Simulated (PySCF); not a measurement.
## Computed structure and properties of [Tm(mal)]+

System: [Tm(mal)]+ (singlet in the valence; each metal's 4f electrons, 13 of them, lie in its core potential, out of spins and levels); start: template (C2v). Method: PySCF 2.14.0, RKS PBE0, Tm lcecp-0-SVP with ECP59, O def2-SVP, C def2-SVP, H def2-SVP; non-relativistic Hamiltonian with scalar-relativistic core potentials where named; density fitting; no spin-orbit coupling.

Input of the relaxation:

```python
mol = gto.M(atom='''
Tm     0.00000     0.00000    -0.88811
O      1.40000    -0.00000     1.26709
O     -1.40000     0.00000     1.26709
C      1.24000    -0.00000     2.52709
C     -1.24000     0.00000     2.52709
C      0.00000     0.00000     3.18709
H      2.17000    -0.00000     3.12709
H     -2.17000     0.00000     3.12709
H      0.00000     0.00000     4.26709''',
    basis={'Tm': 'lcecp-0-SVP', 'O': 'def2-SVP', 'C': 'def2-SVP', 'H': 'def2-SVP'},
    ecp={'Tm': 'lcecp-0-SVP'},
    charge=1, spin=0)
mf = dft.RKS(mol, xc='PBE0')
mf.grids.atom_grid = (50, 194)  # f atoms: unpruned, at least (60, 302)
mf = mf.density_fit()  # fitting sets: Tm AutoAux, O def2-universal-JKFIT, C def2-universal-JKFIT, H def2-universal-JKFIT
mf.conv_tol = 1e-08; mf.max_cycle = 55
mf.kernel(dm0)  # dm0: converged density of the start geometry
# quasi-Newton relaxation in Cartesian coordinates to a largest gradient under 0.00045 Eh/bohr, steps kept in the point group
```

Run from Python with OMP_NUM_THREADS=2; the lines above give its settings. Where DIIS fails, smearing, a level shift and second-order steps follow.
It took 38 s on 2 threads of Intel(R) Xeon(R) Platinum 8488C (Sapphire Rapids), with other jobs on the host, from the converged density of the start.

Course of the relaxation:

```tsv
step	energy above end (eV)	largest force component within the symmetry (eV/Å)
0	1.0371	3.701
1	0.6012	3.189
2	0.0139	0.313
3	0.0016	0.184
4	0.0003	0.065
5	0.0001	0.019
6	0.0000	0.011
7	0.0000	0.003
```

Relaxed geometry (C2v):

```xyz
9

Tm    0.0000    0.0000   -0.4991
O     1.4054    0.0000    1.2113
O    -1.4054    0.0000    1.2113
C     1.2347    0.0000    2.4727
C    -1.2347    0.0000    2.4727
C     0.0000    0.0000    3.1315
H     2.1492    0.0000    3.0930
H    -2.1492    0.0000    3.0930
H     0.0000    0.0000    4.2222
```

| contact | Å |
| --- | --- |
| Tm1–O2 (mal) | 2.214 |

On the finer grid (75, 302):

```yaml
HOMO: not given (4f levels lie in the core)
LUMO: not given (4f levels lie in the core)
Dipole_about_the_centre_of_mass: 3.55 D
Set_of_Mulliken_populations_of_Tm1_outside_the_core_potential: s 2.13, p 6.09, d 0.43, f 0.02
D3_BJ_dispersion_energy_not_in_the_energies: -0.191 eV
```

```csv
atom,Mulliken (e),Löwdin (e),spin (e)
Tm1,1.32,1.13,0.00
O2,-0.46,-0.24,0.00
O3,-0.46,-0.24,0.00
C4,0.28,0.18,0.00
C5,0.28,0.18,0.00
C6,-0.21,-0.17,0.00
H7,0.09,0.05,0.00
H8,0.09,0.05,0.00
H9,0.08,0.06,0.00
```

The 4f levels lie in the core potential and are missing. Their spin isn't counted.

On the grid (50, 194), as all that follows. Harmonic modes: a minimum; lowest 124 cm⁻¹ (negative: unstable), highest 3250 cm⁻¹, zero-point energy 1.566 eV.

Taking off one mal (charge -1, singlet; the rest: singlet) in vacuum, both parts rigid, costs 14.59 eV; the small basis without counterpoise inflates it. Most of it is the attraction of opposite charges; other ways to part are cheaper, and one spin state was tried for the rest.

Rigid scan of mal along the line from its metal:

```
distance to the donors' midpoint (Å)  energy (eV)
                                1.41        0.925
                                1.51        0.378
                                1.61        0.086
                                1.71        0.000
                                1.81        0.072
                                1.91        0.262
                                2.11        0.870
                                2.41        2.031
                                2.81        3.573
                                3.31        5.085
```

One start shape was tried, so this needn't be the lowest isomer.

An lcecp potential fixes the number of 4f electrons, so in runs with it no electron can move into or out of that shell.
